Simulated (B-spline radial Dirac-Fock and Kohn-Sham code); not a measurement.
# Magnetic form factor of the 5d shell of Pu¹⁷⁺

System: plutonium as Pu¹⁷⁺, [Xe] 4f14 5d9.

Level of theory: configuration-average Dirac-Fock orbitals; a radial B-spline solver. ⟨j_K⟩ is the integral of the 5d radial density with the spherical Bessel function j_K(4πsr), s = sin θ/λ.

| s (Å⁻¹) | ⟨j0⟩ | ⟨j2⟩ | ⟨j4⟩ |
| --- | --- | --- | --- |
| 0 | 1.0000 | 0.0000 | 0.0000 |
| 0.05 | 0.9872 | 0.0051 | 0.0000 |
| 0.1 | 0.9498 | 0.0199 | 0.0001 |
| 0.15 | 0.8900 | 0.0431 | 0.0007 |
| 0.2 | 0.8117 | 0.0725 | 0.0021 |
| 0.25 | 0.7195 | 0.1056 | 0.0047 |
| 0.3 | 0.6187 | 0.1396 | 0.0092 |
| 0.35 | 0.5146 | 0.1718 | 0.0156 |
| 0.4 | 0.4122 | 0.1997 | 0.0242 |
| 0.45 | 0.3159 | 0.2215 | 0.0348 |
| 0.5 | 0.2289 | 0.2360 | 0.0472 |
| 0.6 | 0.0915 | 0.2414 | 0.0747 |
| 0.7 | 0.0069 | 0.2186 | 0.1013 |
| 0.8 | -0.0310 | 0.1767 | 0.1217 |
| 0.9 | -0.0351 | 0.1269 | 0.1322 |
| 1 | -0.0199 | 0.0792 | 0.1316 |
| 1.1 | 0.0025 | 0.0400 | 0.1214 |
| 1.2 | 0.0235 | 0.0123 | 0.1042 |
| 1.4 | 0.0472 | -0.0105 | 0.0618 |
| 1.6 | 0.0456 | -0.0051 | 0.0253 |

Radial moments of the shell: ⟨r²⟩ = 0.6967, ⟨r⁴⟩ = 0.6901, ⟨r⁶⟩ = 0.9020 in powers of bohr.

Values without a named source are computed, but for edge energies of neutral atoms, which are taken from tables.
